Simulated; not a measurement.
Reaction (formal hydrolysis of the Si–Ge bond): `ClC[SiH2][GeH3]` + H₂O → `O[SiH2]CCl` + GeH₄

Calculated with an electronic-structure code (gas phase, PBE0-D4/def2-TZVP geometries, no zero-point term in ΔE). CCSD(T)/CBS is the MP2 limit (def2-TZVPP, def2-QZVPP) plus CCSD(T) − MP2 in def2-TZVPP, frozen cores. This one scheme is used for every species. Functionals use def2-TZVPP. B3LYP here is the variant with VWN-RPA as its local correlation; programs differ in this. For Ge outer-core shells are correlated without core-valence functions, which leaves a few kJ/mol of doubt a bond. Scalar relativity is left out up to krypton. Each species was taken in one conformer, which may not be the lowest.

`ClC[SiH2][GeH3]`:

Cartesian coordinates in Å:
```
Cl -0.732 -2.333 -0.573
C -1.480 -0.711 -0.558
Si -0.541 0.410 0.639
Ge 1.759 0.509 0.042
H -1.450 -0.328 -1.579
H -2.523 -0.834 -0.266
H -1.152 1.768 0.571
H -0.706 -0.118 2.018
H 1.893 0.759 -1.470
H 2.488 -0.794 0.393
H 2.445 1.670 0.783
```

H₂O:

Cartesian coordinates in Å:
```
O -0.115 -0.329 -0.172
H -0.254 -0.068 0.741
H 0.369 0.397 -0.569
```

`O[SiH2]CCl`:

Cartesian coordinates in Å:
```
O -1.203 -0.872 1.103
Si -0.215 -0.808 -0.206
C 0.397 0.951 -0.477
Cl 1.199 1.485 1.035
H -0.846 -0.515 1.920
H -1.030 -1.242 -1.366
H 0.982 -1.676 -0.053
H -0.415 1.651 -0.676
H 1.131 1.025 -1.280
```

GeH₄:

Z-matrix (Å, degrees):
```
Ge
H 1 1.534
H 1 1.534 2 109.5
H 1 1.534 2 109.5 3 -120.0
H 1 1.534 2 109.5 3 120.0
```

(1) Is it downhill or uphill in electronic energy at CCSD(T)/CBS, and by how much? (Estimate.)

(2) What do these levels give: PBE0-D4, B3LYP-D4, ωB97M-V, PBE, PBE0, B3LYP, MP2/def2-TZVPP, SCS-MP2/def2-TZVPP, CCSD/def2-TZVPP, MP2/def2-QZVPP, MP2/CBS(def2), CCSD/CBS(def2)? (An estimate is asked.)

Largest T1 diagnostic among the species: 0.012.

Results:

(1) The program gave: Downhill: ΔE = -0.78 eV.

(2) Computed: PBE0-D4 -0.69, B3LYP-D4 -0.82, ωB97M-V -0.86, PBE -0.69, PBE0 -0.73, B3LYP -0.89, MP2/def2-TZVPP -0.84, SCS-MP2/def2-TZVPP -0.90, CCSD/def2-TZVPP -0.84, MP2/def2-QZVPP -0.82, MP2/CBS(def2) -0.80, CCSD/CBS(def2) -0.81 eV.

From PBE to PBE0 (25 % exact exchange), in def2-TZVPP and without D4, ΔE moves by −0.04 eV. The D4 term adds +0.07 eV with B3LYP and +0.04 eV with PBE0; it sums over pairs of atoms, weighted by their polarisabilities, and B3LYP, whose exchange is more repulsive, gets the larger term. In def2-TZVPP, CCSD(T) changes the Hartree–Fock value by +0.28 eV (the triples alone add +0.03 eV) and MP2 changes it by +0.25 eV.

Wall-clock times of runs on species here (3 to 11 atoms): B97M-V/def2-TZVPP single point (3 runs), 0.55 to 13 s each on 2 threads; B3LYP-D4/def2-TZVPP single point (4 runs), 0.25 to 6.5 s each on 2 to 4 threads; wB97M-V/def2-TZVPP single point (4 runs), 0.55 to 16 s each on 2 to 4 threads; PBE0-D4/def2-TZVP vibrational analysis (3 runs), 0.8 s to 2.3 min each on 2 threads; CCSD(T)/def2-QZVPP single point (2 runs), 1.4 to 33 s each on 2 threads; CCSD(T)/def2-TZVPP single point (4 runs), 0.3 s to 3.8 min each on 2 to 4 threads. The processor was Arm Neoverse V1 (where recorded). Some hosts were shared with other jobs. The program was a development build.
